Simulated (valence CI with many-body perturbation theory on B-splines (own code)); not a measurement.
**Level structure of Bk⁶⁵⁺**

Calculated by valence CI with perturbative core correlation (CI+MBPT): four valence electrons over a frozen Dirac-Fock core [Ar] 3d10, a basis of 11 s, 11 p, 9 d, 7 f, 5 g, 2 h, 1 i functions for each j, with the one-electron correlation potential Σ1, the two-electron term Σ2, the three-electron term Σ3, Breit, model QED; selected CI, second order for the rest (own B-spline code, finite nucleus).

The last digits are not significant, and no measured levels were compared; by estimate large intervals hold to a few tenths of a per cent, small ones and those within an open d or f shell to about a per cent.

Levels 46 to 71 of 71, with energies above the lowest level, (4s^2 4p1/2^2) J=0. "Leading %" is the weight of the configuration and term that name the level; weights of strongly mixed levels are sums over their largest components and can fall short. In the jj column 3d3/2^4 stands for four electrons in 3d with j = 3/2. Lifetimes count E1, E2, E3, M1 and M2 decay at the calculated energies, and are blank where another channel may lead or the interval is too uncertain; long ones can be off by a factor of two.

```csv
No.,Configuration,Term,J,E (× 10³ cm⁻¹),Leading %,Lifetime,Second component,Leading jj
46,4s.4p2.4d,3D,3,10016,28,116 fs,19 % 4s.4p2.4d 1F,4s 4p1/2 4p3/2 4d3/2 (97 %)
47,4s.4p2.4d,3P,1,10024,21,115 fs,15 % 4s.4p2.4d 5P,4s 4p1/2 4p3/2 4d3/2 (98 %)
48,4s.4p2.4d,3D,2,10037,30,93.0 fs,19 % 4s.4p2.4d 5P,4s 4p1/2 4p3/2 4d3/2 (95 %)
49,4s.4p2.4d,3D,1,10051,39,121 fs,19 % 4s.4p2.4d 5P,4s 4p1/2 4p3/2 4d3/2 (98 %)
50,4s.4p2.4d,3G,3,10054,34,125 fs,19 % 4s.4p2.4d 3F,4s 4p1/2 4p3/2 4d3/2 (98 %)
51,4s.4p2.4d,3D,1,10203,40,61.5 fs,23 % 4s.4p2.4d 1P,4s 4p1/2 4p3/2 4d3/2 (97 %)
52,4s.4p2.4d,3F,2,10229,32,61.3 fs,18 % 4s.4p2.4d 1D,4s 4p1/2 4p3/2 4d3/2 (90 %)
53,4s.4p2.4d,3P,0,10238,70,69.1 fs,15 % 4s.4p2.4d 1S,4s 4p1/2 4p3/2 4d3/2 (84 %)
54,4s.4p2.4d,5D,4,10404,47,28.4 ps,34 % 4s.4p2.4d 5F,4s 4p1/2 4p3/2 4d5/2 (99 %)
55,4s.4p2.4d,3G,5,10527,62,28.3 ps,37 % 4s.4p2.4d 5F,4s 4p1/2 4p3/2 4d5/2 (99 %)
56,4s.4p2.4d,3P,2,10535,36,609 fs,17 % 4s.4p2.4d 5P,4s 4p1/2 4p3/2 4d5/2 (98 %)
57,4s.4p2.4d,3F,3,10599,41,658 fs,22 % 4s.4p2.4d 5P,4s 4p1/2 4p3/2 4d5/2 (97 %)
58,4s.4p2.4d,3D,3,10650,62,468 fs,9 % 4s.4p2.4d 1F,4s 4p1/2 4p3/2 4d5/2 (98 %)
59,4s.4p2.4d,3P,1,10660,36,708 fs,28 % 4s.4p2.4d 3D,4s 4p1/2 4p3/2 4d5/2 (96 %)
60,4s.4p2.4d,1G,4,10680,40,703 fs,35 % 4s.4p2.4d 3F,4s 4p1/2 4p3/2 4d5/2 (95 %)
61,4s.4p2.4d,1D,2,10685,31,380 fs,15 % 4s.4p2.4d 3F,4s 4p1/2 4p3/2 4d5/2 (89 %)
62,4s.4p2.4d,3D,3,10733,41,153 fs,26 % 4s.4p2.4d 3F,4s 4p1/2 4p3/2 4d5/2 (97 %)
63,4s2.4d2,3F,2,10753,61,50.9 fs,18 % 4s2.4d2 1D,4s^2 4d3/2^2 (82 %)
64,4s.4p2.4d,3F,4,10754,56,226 fs,27 % 4s.4p2.4d 3G,4s 4p1/2 4p3/2 4d5/2 (94 %)
65,4s.4p2.4d,3D,1,10767,39,313 fs,25 % 4s.4p2.4d 1P,4s 4p1/2 4p3/2 4d5/2 (96 %)
66,4s.4p2.4d,3S,1,10838,29,284 fs,15 % 4s.4p2.4d 3D,4s 4p1/2 4p3/2 4d5/2 (97 %)
67,4s.4p2.4d,3P,0,10839,48,227 fs,28 % 4s.4p2.4d 1S,4s 4p1/2 4p3/2 4d5/2 (78 %)
68,4s.4p2.4d,3D,2,10853,40,178 fs,25 % 4s.4p2.4d 1D,4s 4p1/2 4p3/2 4d5/2 (95 %)
69,4s2.4d2,3P,0,10862,52,54.7 fs,21 % 4s2.4d2 1S,4s^2 4d3/2^2 (72 %)
70,4s.4p2.4d,1F,3,10867,45,167 fs,26 % 4s.4p2.4d 3F,4s 4p1/2 4p3/2 4d5/2 (95 %)
71,4s.4p2.4d,3P,2,10889,42,135 fs,17 % 4s.4p2.4d 3F,4s 4p1/2 4p3/2 4d5/2 (95 %)
```

Time and hardware: the calculation behind this took 2.9 min of wall time on one thread of Arm Neoverse V2. The host was shared with other jobs, which can slow a run.
